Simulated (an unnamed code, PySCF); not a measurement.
Another site gives an ion 2.37 eV lower (`c1cc[nH+]cc1`) at the level frozen-core CCSD(T)/cc-pVTZ // PBE0-D4/def2-TZVP (unnamed code).

B3LYP has the VWN-RPA correlation part, as in Gaussian. Delta-SCF ions had no search for a lower state. Excitations are Tamm–Dancoff values on a coarser integration grid. The basis has no diffuse functions, so Rydberg states are missing or too high.

## C$_{5}$H$_{6}$N, SMILES `N1=CC[CH+]C=C1` (not the most basic site) (charge 1, multiplicity 1)

All values below come from B3LYP-D3(BJ)/def2-TZVP // PBE0-D4/def2-TZVP (PySCF).

```json
{
 "HOMO": "-12.98 eV",
 "HOMO–LUMO gap": "3.81 eV",
 "LUMO": "-9.17 eV",
 "S1 excitation (TDA)": "2.41 eV",
 "S1 oscillator strength": "0.000",
 "brightest of the four lowest singlets (TDA)": "4.94 eV",
 "T1 excitation (TDA)": "2.28 eV",
 "S1–T1 gap (TDA)": "0.13 eV",
 "vertical ionisation energy (Delta-SCF)": "15.44 eV",
 "adiabatic ionisation energy (no zero-point term)": "14.92 eV",
 "hole reorganisation energy (four-point)": "1.051 eV",
 "vertical electron affinity (Delta-SCF)": "7.01 eV",
 "total_energy": "-248.6821 Ha",
 "cost": "roughly 4 core-minutes"
}
```

```xyz
12

C      1.1303     0.8327    -0.1042
C      1.4811    -0.5174     0.0647
N      0.6222    -1.5467     0.1872
C     -0.6457    -1.2640     0.1535
C     -1.1823     0.0858    -0.0035
C     -0.1930     1.1476    -0.1340
H      1.9049     1.5833    -0.1977
H      2.5325    -0.7935     0.1069
H     -1.3426    -2.0957     0.2462
H     -1.8861     0.0983    -0.8590
H     -1.8886     0.3016     0.8216
H     -0.5325     2.1718    -0.2517
```
Charge +1, spin multiplicity 1.
